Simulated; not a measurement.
Values are calculated unless marked as measured or tabulated.
Zr4+, 36 electrons, occupied as [Ar] 3d10 4s2 4p(1/2: 1, 3/2: 4) 4d(3/2: 1, 5/2: 0) (not the ground configuration). Level of theory: Dirac Kohn-Sham, BLYP, spin-unpolarised, spherical densities, finite nucleus; Fermi nuclear charge, rms radius 4.2694 fm (a radial shooting solver on a logarithmic mesh with Libxc functionals).

Normalised radial functions P(r) = r R(r) (large component), r in bohr:

r          3d3/2    4p1/2    4d3/2
0.002797  0.0000   0.0038   0.0000
0.004173  0.0001   0.0072   0.0000
0.006225  0.0004   0.0137   0.0001
0.009287  0.0011   0.0262   0.0004
0.01397   0.0035   0.0502   0.0011
0.02083   0.0102   0.0922   0.0033
0.03108   0.0290   0.1592   0.0094
0.04637   0.0780   0.2482   0.0252
0.06917   0.1942   0.3243   0.0625
0.1032    0.4322   0.3002   0.1380
0.154     0.8227   0.0716   0.2578
0.2297    1.2710  -0.3191   0.3775
0.3426    1.4992  -0.5221   0.3743
0.5111    1.2585  -0.1444   0.1186
0.7686    0.6798   0.6305  -0.3618
1.147     0.2120   1.0046  -0.7669
1.711     0.0303   0.6753  -0.7848
2.552     0.0014   0.2043  -0.4484
3.807     0.0000   0.0222  -0.1224
5.68      0.0000   0.0005  -0.0110

3d3/2: eigenvalue -222.18 eV, 0 radial nodes, <r> = 0.450 bohr, 90 % of the charge inside 0.724 bohr. 4p1/2: eigenvalue -75.825 eV, 2 radial nodes at r = 0.167, 0.554 bohr, <r> = 1.29 bohr, 90 % of the charge inside 1.89 bohr. 4d3/2: eigenvalue -41.858 eV, 1 radial node at r = 0.572 bohr, <r> = 1.69 bohr, 90 % of the charge inside 2.56 bohr.

Time and hardware: the run behind this needed 0.15 s of wall time on one thread (processor not recorded).
